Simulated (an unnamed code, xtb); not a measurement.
**AlH3InNSi: which of two structures lies lower**

Structure X: a singlet given by its coordinates. Structure Y: a singlet given by its coordinates. Both are isolated molecules in the gas phase, relaxed with BLYP-D3(BJ)/def2-SVP.

X (Å):

```
atom    x (Å)    y (Å)   z (Å)
  Al  -0.3561   0.3453  1.6103
  In   0.4643  -2.4004  4.0272
   N  -0.7978  -1.1093  2.7863
  Si  -2.4721  -0.9672  2.4726
   H   0.2521  -0.0695  0.1936
   H   0.0068   1.7268  2.3237
   H  -2.1740   0.3547  1.3923
```

Close contacts (Å): Al1–N3 1.92, Al1–Si4 2.64, In2–N3 2.19, N3–Si4 1.71, Al1–H5 1.60, Al1–H6 1.60, Al1–H7 1.83, Si4–H7 1.73.

Y (Å):

```xyz
7

Al   -0.4152    0.3063    0.4778
In    2.0148    0.9614   -0.9364
N     0.2083   -1.2536   -0.3548
Si    0.5838   -2.6760   -0.9875
H    -0.3061    1.4097   -0.8017
H     1.0086    0.8643    1.2046
H    -1.7476    0.2941    1.3475
```

Close contacts (Å): Al1–In2 2.89, Al1–N3 1.87, N3–Si4 1.60, Al1–H5 1.69, Al1–H6 1.69, Al1–H7 1.59, In2–H5 2.37, In2–H6 2.37.

**Question.** Estimate which is lower in electronic energy at CCSD(T)/def2-SVP + ΔMP2/def2-TZVPP, and by roughly how much.

**Answer.** The CCSD(T)/def2-SVP + ΔMP2/def2-TZVPP calculation puts structure X lower, by 2.3 kcal/mol.

How the difference moves with the method:

| level | geometry | E(Y) − E(X) (kcal/mol) | departure from the last row (kcal/mol) | job, with rough time for the two |
| --- | --- | --- | --- | --- |
| BLYP-D3(BJ)/def2-SVP | BLYP-D3(BJ)/def2-SVP | −1.3 | −3.5 | optimisation, 2.5 min |
| HF/def2-SVP | BLYP-D3(BJ)/def2-SVP | +5.1 | +2.8 | part of the CCSD(T) run |
| MP2/def2-SVP | BLYP-D3(BJ)/def2-SVP | +1.8 | −0.4 | part of the CCSD(T) run |
| CCSD(T)/def2-SVP | BLYP-D3(BJ)/def2-SVP | +2.3 | 0.0 | single point |
| CCSD(T)/def2-SVP + ΔMP2/def2-TZVPP | BLYP-D3(BJ)/def2-SVP | +2.3 |  | single point, 85 s |

BLYP-D3(BJ)/def2-SVP puts the two in the other order. The largest departure from CCSD(T)/def2-SVP + ΔMP2/def2-TZVPP is that of BLYP-D3(BJ)/def2-SVP, 3.5 kcal/mol. Levels run at GFN2-xTB geometries aren't shown. The last row adds to CCSD(T) the change of the MP2 difference between the two basis sets, here 0.0 kcal/mol.

With harmonic frequencies from BLYP-D3(BJ)/def2-SVP (ideal gas, rigid rotor, one conformer each, 298.15 K, 1 atm): on the last row, ΔE + ΔZPE = +2.0, ΔH = +2.2, ΔG = +1.8 kcal/mol.

The correlated steps freeze 15 core orbitals; the filled d shell of In is correlated, in a basis made for valence electrons. Atoms past krypton carry core potentials in the def2 sets and no spin–orbit term is included. Codes used: unnamed code; the last row on 1 thread of AMD EPYC (Zen 3) on a shared host.
